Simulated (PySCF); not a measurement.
Isomers of C4H5BCl2.

All values: B3LYP/def2-SVPD (PySCF) at PBE0-D3(BJ)/def2-SVP geometries, gas phase, one conformer each. Core orbitals are frozen in the response; Δα² is half the sum of the squared differences of the principal polarisabilities.

Question: Rank by HOMO energy, highest first.
A. `CCC#CB(Cl)Cl`
B. `[CH2:1]=[CH:2]/[CH:3]=[CH:4]/[B:5]([Cl:6])[Cl:7]` with C1–C2–C3–C4 180°
C. `CC=C=CB(Cl)Cl`

Answer: B (-7.26 eV), C (-7.46 eV), A (-7.79 eV).

Question: Rank by polarisability anisotropy Δα, highest first.
A. `[CH2:1]=[CH:2]/[CH:3]=[CH:4]/[B:5]([Cl:6])[Cl:7]` with C1–C2–C3–C4 180°
B. `CCC#CB(Cl)Cl`
C. `CC=C=CB(Cl)Cl`
D. `[Cl:1][B:2]([Cl:3])[C@:4]12[CH2:5][C@H:6]1[CH2:7]2` with Cl1–B2–C4–C5 164°

Answer: A (14.13 Å³), C (10.51 Å³), B (9.22 Å³), D (4.82 Å³).

Question: Rank by HOMO–LUMO gap, lowest first.
A. `CC=C=CB(Cl)Cl`
B. `[Cl:1][B:2]([Cl:3])[C@:4]12[CH2:5][C@H:6]1[CH2:7]2` with Cl1–B2–C4–C5 164°
C. `CCC#CB(Cl)Cl`
D. `[CH2:1]=[CH:2]/[CH:3]=[CH:4]/[B:5]([Cl:6])[Cl:7]` with C1–C2–C3–C4 180°

Answer: D (4.54 eV), A (5.30 eV), C (5.57 eV), B (6.07 eV).

All values together:

```csv
SMILES,μ (D),HOMO (eV),LUMO (eV),α (Å³),Δα (Å³),ΔSCF removal energy (eV)
CC=C=CB(Cl)Cl,2.79,-7.46,-2.16,14.42,10.51,9.54
ClB(Cl)[C@]12C[C@H]1C2,2.14,-7.53,-1.46,12.77,4.82,9.60
CCC#CB(Cl)Cl,3.32,-7.79,-2.22,14.16,9.22,9.90
C=C/C=C/B(Cl)Cl,3.08,-7.26,-2.71,15.58,14.13,9.23
```

Conformers: `[Cl:1][B:2]([Cl:3])[C@:4]12[CH2:5][C@H:6]1[CH2:7]2` with Cl1–B2–C4–C5 164°; `[CH2:1]=[CH:2]/[CH:3]=[CH:4]/[B:5]([Cl:6])[Cl:7]` with C1–C2–C3–C4 180°.

Time and hardware: 4 timed runs behind this (TDDFT B3LYP/def2-SVPD; inputs of 12 atoms) took 54 s to 4.4 min of wall time each, on one thread of various Arm Neoverse processors. The hosts were shared with other jobs.
